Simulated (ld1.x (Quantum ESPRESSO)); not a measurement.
**PBE PAW dataset for chromium (Cr), scalar-relativistic all-electron reference.**

ld1.x (Quantum ESPRESSO) 7.5 input, shortened:

```
&input
   title='Cr', zed=24., rel=1, dft='PBE', iswitch=3,
   config='[Ar] 3d4 4s0 4p0'
 /
 &inputp
   pseudotype=3, lpaw=.true., tm=.true., lloc=-1, rcloc=2.65,
   nlcc=.true.,
   which_augfun='PSQ', rmatch_augfun_nc=.true.
 /
6
4S  1  0   0.00   0.00  1.40  1.95  0.0
4S  1  0   0.00   1.25  1.40  1.95  0.0
4P  2  1   0.00   0.00  2.50  2.90  0.0
4P  2  1   0.00  -0.65  2.50  2.90  0.0
3D  3  2   4.00   0.00  1.15  1.25  0.0
3D  3  2   0.00  -1.05  1.15  1.25  0.0
 &test
   configts(1)='3d4 4s0 4p0'
 /
```

All-electron outer shells of the reference configuration (PBE, scalar-relativistic, ld1.x):

| shell | level (eV) | outermost node (bohr) | outermost maximum (bohr) |
| --- | --- | --- | --- |
| 3p | -66.46 | 0.33 | 0.80 |
| 3d | -22.86 | – | 0.82 |
| 4s | -18.64 | 1.10 | 2.36 |
| 4p | -13.45 | 1.20 | 2.78 |

What the tests gave:

```json
{
  "Cutoffs needed": "70 Ry and 110 Ry (the cutoffs (Ry, on a coarse ladder) from which the occupation-weighted sum of valence levels, in a spherical-Bessel basis at the reference potential, stays within 10 and 1 mRy of its value at 400 Ry)",
  "Ghost test": "ghost state, extra bound levels that the all-electron valence spectrum of the same l lacks: s at -86.6 eV; a true bound ghost makes a file unfit for plane-wave use (spherical-Bessel basis up to 400 Ry, 20 bohr box)",
  "Configuration tests": "test run stopped at test 1 of 7 (negative rho)",
  "Lowest eigenvalue of the overlap operator": "0.01 (s channel)",
  "Density cutoff estimated by the generator": "316 Ry"
}
```

Generation and tests took about 1.2 s on one core of a shared server CPU.
